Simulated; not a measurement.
Reaction (ligand exchange at a Zn–C bond): `[CH3][Zn][NH2]` + `OCF` → `[NH2][Zn][O]CF` + CH₄

Calculated with an electronic-structure code (gas phase, PBE0-D4/def2-TZVP geometries, no zero-point term in ΔE). CCSD(T)/CBS is the MP2 limit (def2-TZVPP, def2-QZVPP) plus CCSD(T) − MP2 in def2-TZVPP, frozen cores. This one scheme is used for every species. DFT in def2-TZVPP. Scalar relativity is left out up to krypton. Each species was taken in one conformer, which may not be the lowest.

`[CH3][Zn][NH2]`:

```xyz
8

C     1.330    0.221    0.913
Zn   -0.259   -0.022   -0.151
N    -1.817   -0.163   -1.084
H     1.780    1.196    0.715
H     2.074   -0.547    0.691
H     1.095    0.170    1.979
H    -2.351   -1.018   -1.024
H    -1.850    0.164   -2.039
```

`OCF`:

Cartesian coordinates in Å:
```
O -0.017 -0.947 0.522
C -0.161 0.173 -0.253
F 1.037 0.525 -0.844
H 0.497 -0.728 1.305
H -0.490 1.048 0.318
H -0.866 -0.070 -1.049
```

`[NH2][Zn][O]CF`:

Cartesian coordinates in Å:
```
N 0.274 0.937 -2.295
Zn 0.459 0.405 -0.573
O 0.798 0.096 1.176
C -0.214 -0.543 1.785
F -1.278 -0.727 0.850
H 1.085 0.810 -2.886
H -0.521 0.540 -2.778
H 0.050 -1.556 2.114
H -0.654 0.038 2.606
```

CH₄:

Cartesian coordinates in Å:
```
C 0.000 0.000 0.000
H 0.453 0.509 0.850
H -0.987 -0.366 0.280
H 0.628 -0.839 -0.297
H -0.094 0.696 -0.833
```

```csv
level,ΔE (kJ/mol)
ωB97M-V,-68.4
HF/CBS(def2),-89.8
```

**Question.** What does CCSD(T)/CBS give? (Best estimate.)

**Answer.** The program gave: -72.8 kJ/mol. The listed levels differ from it by 4.4, -17.0 kJ/mol.

Largest T1 diagnostic among the species: 0.015.

Leaving LDA and LC-ωPBE aside and taking each functional with its dispersion term where it has one, the values, not all of them listed here, spread over 16.2 kJ/mol, from B97M-V to PBE-D4. LDA lies +4.0 kJ/mol from PBE without D4. From BLYP to BHLYP (50 % exact exchange), in def2-TZVPP and without D4, ΔE moves by −7.7 kJ/mol. At CCSD(T), def2-SVP lies −16.9 kJ/mol from the extrapolated value and def2-TZVPP −0.1 kJ/mol.

Wall times of runs on species here (5 to 9 atoms): CCSD(T)/def2-SVP single point (2 runs), 0.2 to 0.6 s each on 2 threads; PBE0-D4/def2-TZVPP single point (4 runs), 0.25 to 4.4 s each on 2 to 4 threads; B97M-V/def2-TZVPP single point (4 runs), 1 to 12 s each on 2 to 4 threads; MP2/def2-QZVPP single point, 4.3 s on 2 threads; CCSD(T)/def2-QZVPP single point, 4.8 s on 2 threads; PBE0-D4/def2-TZVP vibrational analysis (4 runs), 1.7 to 53 s each on 2 to 4 threads, plus one NVIDIA H100 GPU for one of the runs. They ran on AMD EPYC 7R13 or Arm Neoverse V2 (where recorded). Some hosts and some GPUs were shared, so the times are rough. The program was a development build.
